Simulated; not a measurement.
## Nudged elastic band run: CH₆AlBBrN

input.yaml

```yaml
crystal:
  periodic: [false, false, false]
  atoms:
    - { symbol: "N", position_ang: [-0.789807, 0.79117, 0.891261] }
    - { symbol: C, position_ang: [0.141035, 1.434785, -0.115964] }
    - { symbol: Al, position_ang: [0.741393, -0.38598, 0.289031] }
    - { symbol: B, position_ang: [0.110897, -1.95415, -0.999131] }
    - { symbol: Br, position_ang: [1.426415, -3.081803, -1.841844] }
    - { symbol: H, position_ang: [-1.742543, 0.686955, 0.571787] }
    - { symbol: H, position_ang: [-0.802275, 1.244609, 1.793948] }
    - { symbol: H, position_ang: [-0.398284, 1.700404, -1.024278] }
    - { symbol: H, position_ang: [0.616566, 2.318745, 0.307252] }
    - { symbol: H, position_ang: [1.767967, -0.56593, 1.476237] }
    - { symbol: H, position_ang: [-1.006064, -2.245905, -1.327898] }
basis:
  gaussian: { orbitals: def2-SVP }
hamiltonian:
  xc: { name: BHLYP }
neb:
  order_check: false
  images: 5
  f_tol: 0.05
  max_iterations: 60
  initial_path: idpp
  final_atoms:
    - { symbol: "N", position_ang: [-0.99318638, 0.91477921, 0.47184026] }
    - { symbol: C, position_ang: [0.4829138, 1.23985197, 0.57750956] }
    - { symbol: Al, position_ang: [0.18363002, -0.06760223, -0.84965688] }
    - { symbol: B, position_ang: [0.39348487, -2.13249621, -0.39322709] }
    - { symbol: Br, position_ang: [1.68027145, -3.18447819, -1.37160296] }
    - { symbol: H, position_ang: [-1.57704354, 1.69980418, 0.21949343] }
    - { symbol: H, position_ang: [-1.38194708, 0.48099175, 1.29713745] }
    - { symbol: H, position_ang: [0.65885833, 2.29366611, 0.36620591] }
    - { symbol: H, position_ang: [0.86421229, 0.98947831, 1.56609481] }
    - { symbol: H, position_ang: [-0.07297523, 0.49116975, -2.30510728] }
    - { symbol: H, position_ang: [-0.17291853, -2.78226467, 0.44171378] }
```

Command:

```bash
$ dft run input.yaml --threads 2 --pin off --max-ram 3072MiB --backend cpu --events-out ev --progress --plain --runs-dir out
```

Output, in part (warnings, iteration lines, the closing report on the highest movable image, with atoms numbered from 0):

```
NEB end point (image 0): max|allowed force component| = 1.173e-2 eV/Å (the criterion of neb.relax_end_points is 1.000e-2)
NEB end point (image 6): max|allowed force component| = 2.642e-2 eV/Å (the criterion of neb.relax_end_points is 1.000e-2)
NEB iter   1: max|band force component| = 1.732e0 eV/Å  barrier→ = 1.7736 eV  barrier← = 1.7731 eV  Δτ_max = 0.1908 Å  (192 SCF iters)
NEB iter   2: max|band force component| = 9.093e-1 eV/Å  barrier→ = 1.4649 eV  barrier← = 1.4645 eV  Δτ_max = 0.1537 Å  (159 SCF iters)
NEB iter   3: max|band force component| = 7.058e-1 eV/Å  barrier→ = 1.2721 eV  barrier← = 1.2717 eV  Δτ_max = 0.1926 Å  (154 SCF iters)
NEB iter   4: max|band force component| = 1.328e0 eV/Å  barrier→ = 0.9467 eV  barrier← = 0.9463 eV  Δτ_max = 0.0989 Å  (161 SCF iters)
NEB iter   5: max|band force component| = 7.537e-1 eV/Å  barrier→ = 0.7994 eV  barrier← = 0.7990 eV  Δτ_max = 0.1956 Å  (158 SCF iters)
NEB iter   6: max|band force component| = 3.181e-1 eV/Å  barrier→ = 0.7426 eV  barrier← = 0.7422 eV  CI = image 3  Δτ_max = 0.1791 Å  (161 SCF iters)
NEB iter   7: max|band force component| = 3.640e-1 eV/Å  barrier→ = 0.7352 eV  barrier← = 0.7348 eV  CI = image 3  Δτ_max = 0.0768 Å  (164 SCF iters)
NEB iter   8: max|band force component| = 1.409e-1 eV/Å  barrier→ = 0.7315 eV  barrier← = 0.7311 eV  CI = image 3  Δτ_max = 0.0908 Å  (166 SCF iters)
NEB iter   9: max|band force component| = 9.939e-2 eV/Å  barrier→ = 0.7305 eV  barrier← = 0.7301 eV  CI = image 3  Δτ_max = 0.0279 Å  (163 SCF iters)
NEB iter  10: max|band force component| = 4.739e-2 eV/Å  barrier→ = 0.7299 eV  barrier← = 0.7295 eV  CI = image 3  Δτ_max = 0.0000 Å  (289 SCF iters)
Total energy: -79928.44179451 eV, -2937.3160585044 hartree
Atom 0 at    -1.365130     1.050988     0.156813 Å, force    -0.013497     0.037962     0.007563 eV/Å
Atom 1 at     0.069495     1.322563    -0.071222 Å, force    -0.019083     0.014013     0.008269 eV/Å
Atom 2 at     1.114888    -0.348200    -0.096918 Å, force     0.022237    -0.038518     0.007989 eV/Å
Atom 3 at     0.180307    -2.278090     0.039940 Å, force    -0.034856     0.047389    -0.008908 eV/Å
Atom 4 at     1.275231    -3.851503     0.015509 Å, force     0.026832    -0.033589     0.002764 eV/Å
Atom 5 at    -1.928732     1.419281    -0.595804 Å, force     0.023943    -0.012624     0.004884 eV/Å
Atom 6 at    -1.690030     1.517337     0.991455 Å, force     0.008564    -0.021255    -0.008941 eV/Å
Atom 7 at     0.228370     1.873784    -1.009731 Å, force    -0.005952     0.006497    -0.007875 eV/Å
Atom 8 at     0.474345     2.007407     0.688611 Å, force    -0.001027     0.002743    -0.005980 eV/Å
Atom 9 at     2.694670    -0.252390    -0.226487 Å, force    -0.015829     0.001972    -0.000425 eV/Å
Atom 10 at    -0.988115    -2.518278     0.128236 Å, force     0.008669    -0.004590     0.000660 eV/Å
Dipole moment:    -0.243221     0.520294    -0.004983 e Å
```

The run converged. A vibrational analysis at the climbing image gives 3 clearly imaginary modes (357i, 54i, 45i cm⁻¹): a point of higher order, so a lower path passes nearby.

Final band (atoms are numbered from 1 in the order of the input):

```tsv
image	path coordinate (Å)	energy (eV)	dihedral N1–C2–Al3–H10 (°)
0	0.00	0.00	-91
1	1.35	0.15	-111
2	2.71	0.57	-138
3	4.06	0.73	-176
4	5.56	0.58	146
5	7.05	0.20	114
6	8.55	0.00	91
```

The run took 89 s on 2 threads of AMD EPYC 9R45 (Zen 5), on a shared host, peak memory 0.33 GiB.
